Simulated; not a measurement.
Reactions of CH3BF2 (`FBCF`).

Computed with an electronic-structure code on PBE0-D4/def2-TZVP structures; ΔE is electronic, products minus reactants. CCSD(T)/CBS adds triple-zeta CCSD(T) − MP2 to the extrapolated MP2 energy (def2 sets, frozen cores). This one scheme is used for every species. DFT in def2-TZVPP. def2 core potentials past Kr. For Br, Ge, I, In, Sn outer-core shells are correlated without core-valence functions, which leaves a few kJ/mol of doubt a bond. Scalar relativity is left out up to krypton. Each species was taken in one conformer, which may not be the lowest. Close contacts that the SMILES don't draw, and that count in the energies: Al···F 2.14 Å in `FC[BH][AlH2]`.

```json
{"reaction": "`FBCF` + NH₃ → `NBF` + `CF`", "ωB97X-V (eV)": "-1.39", "PBE-D4 (eV)": "-1.38", "CCSD/CBS(def2) (eV)": "-1.41", "r2SCAN-D4 (eV)": "-1.42", "CCSD(T)/CBS(def2) (eV)": "-1.41"}
{"reaction": "`FBCF` + `[SnH4]` → `FC[BH][SnH3]` + H–F", "ωB97X-V (eV)": "1.57", "PBE-D4 (eV)": "1.45", "CCSD/CBS(def2) (eV)": "1.43", "r2SCAN-D4 (eV)": "1.56", "CCSD(T)/CBS(def2) (eV)": "1.40"}
{"reaction": "`FBCF` + `CC(C)I` → `FCBI` + `CC(C)F`", "ωB97X-V (eV)": "0.91", "PBE-D4 (eV)": "0.89", "CCSD/CBS(def2) (eV)": "1.00", "r2SCAN-D4 (eV)": "0.90", "CCSD(T)/CBS(def2) (eV)": "1.01"}
{"reaction": "`FBCF` + H₂ → `CBF` + H–F", "ωB97X-V (eV)": "-1.26", "PBE-D4 (eV)": "-1.25", "CCSD/CBS(def2) (eV)": "-1.42", "r2SCAN-D4 (eV)": "-1.27", "CCSD(T)/CBS(def2) (eV)": "-1.40"}
{"reaction": "`FBCF` + `[NH2][GeH2][OH]` → `[NH2][GeH2][O]BF` + `CF`", "ωB97X-V (eV)": "-1.73", "PBE-D4 (eV)": "-1.66", "CCSD/CBS(def2) (eV)": "-1.74", "r2SCAN-D4 (eV)": "-1.74", "CCSD(T)/CBS(def2) (eV)": "-1.75"}
{"reaction": "`FBCF` + `BB(N)O` → `OB(F)CF` + `BBN`", "ωB97X-V (eV)": "-0.54", "PBE-D4 (eV)": "-0.56", "CCSD/CBS(def2) (eV)": "-0.53", "r2SCAN-D4 (eV)": "-0.58", "CCSD(T)/CBS(def2) (eV)": "-0.53"}
{"reaction": "`FBCF` + `OCCCCl` → `OCBF` + `FCCCCl`", "ωB97X-V (eV)": "-0.13", "PBE-D4 (eV)": "-0.14", "CCSD/CBS(def2) (eV)": "-0.12", "r2SCAN-D4 (eV)": "-0.14", "CCSD(T)/CBS(def2) (eV)": "-0.13"}
{"reaction": "`FBCF` + `FC(F)Br` → `FBBr` + `FCC(F)F`", "ωB97X-V (eV)": "-1.27", "PBE-D4 (eV)": "-1.16", "CCSD/CBS(def2) (eV)": "-1.35", "r2SCAN-D4 (eV)": "-1.25", "CCSD(T)/CBS(def2) (eV)": "-1.33"}
{"reaction": "`FBCF` + `C[BH][InH2]` → `CBBF` + `F[CH2][InH2]`", "ωB97X-V (eV)": "0.49", "PBE-D4 (eV)": "0.50", "CCSD/CBS(def2) (eV)": "0.53", "r2SCAN-D4 (eV)": "0.54", "CCSD(T)/CBS(def2) (eV)": "0.53"}
{"reaction": "`FBCF` + `C=[CH][AlH2]` → `FC[BH][AlH2]` + `C=CF`", "ωB97X-V (eV)": "2.29", "PBE-D4 (eV)": "2.17", "CCSD/CBS(def2) (eV)": "2.43", "r2SCAN-D4 (eV)": "2.26", "CCSD(T)/CBS(def2) (eV)": "2.40"}
```

Largest T1 diagnostic: 0.014, for `C[BH][InH2]`.

Wall times of runs on species here (2 to 12 atoms): PBE0-D4/def2-TZVPP single point (29 runs), 0.05 to 3.2 s each on 2 to 4 threads; PBE-D4/def2-TZVPP single point (29 runs), 0.1 to 3.2 s each on 2 to 4 threads; r2SCAN-D4/def2-TZVPP single point (29 runs), 0.2 to 6.5 s each on 2 to 4 threads; PBE0-D4/def2-TZVP relaxation (29 runs), 0.15 to 64 s each on 2 to 4 threads; CCSD(T)/def2-TZVPP single point (29 runs), 0.1 s to 3.4 min each on 2 to 4 threads, plus one NVIDIA H100 GPU for one of the runs; PBE0-D4/def2-TZVP vibrational analysis (25 runs), 0.15 s to 2.2 min each on 2 to 4 threads. They ran on various AMD EPYC, Arm Neoverse and Intel Xeon processors (where recorded). Some hosts and some GPUs were shared, and the program was a development build.
